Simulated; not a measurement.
Breaking the Ga1–H2 bond in GaH (multiplicity 1 held). Energies count from the point at 1.689 Å.


R- and RO- levels are restricted; in cc, def2 and unpolarised 6-31G sets they are followed outwards from rest. Full CI gives the lowest state of the spin. Curves can end on different states.

Cores are frozen in the correlated methods. Filled d and f shells under p-block atoms count as core.

Run with an electronic-structure code (Gaussian basis) for Hartree–Fock, density functionals and correlated methods.

The comparison value is 269.4 kJ/mol (FCI/cc-pVDZ). Full CI is exact for the correlated electrons in its own basis alone.

Task: Order these levels by the size of their error in the energy at R = 6.756 Å, against full CI in the same basis, smallest first: R-MP2/cc-pVDZ, R-CCSDT/cc-pVDZ, R-HF/cc-pVDZ, R-CCSD(T)/cc-pVDZ, R-CCSD/cc-pVDZ. Give each level's value less the comparison value.

Result: R-CCSDT/cc-pVDZ (0.2 kJ/mol), R-CCSD/cc-pVDZ (22.1 kJ/mol), R-CCSD(T)/cc-pVDZ (-64.6 kJ/mol), R-MP2/cc-pVDZ (83.9 kJ/mol), R-HF/cc-pVDZ (294.5 kJ/mol)

With the bond stretched this far, restricted CCSD ends too high and restricted CCSD(T) falls well below full CI: both are failures of the method on a closed-shell reference, not the bond's true energy.

Doubts at one or more of the structures used: a restricted determinant that unrestricted orbitals would lower (R-MP2/cc-pVDZ, R-CCSDT/cc-pVDZ, R-HF/cc-pVDZ, R-CCSD(T)/cc-pVDZ, R-CCSD/cc-pVDZ); other coupled-cluster roots lie near (R-CCSDT/cc-pVDZ, R-CCSD(T)/cc-pVDZ, R-CCSD/cc-pVDZ); T1 above 0.05 (R-CCSDT/cc-pVDZ, R-CCSD(T)/cc-pVDZ, R-CCSD/cc-pVDZ).

The program is a first-principles code.
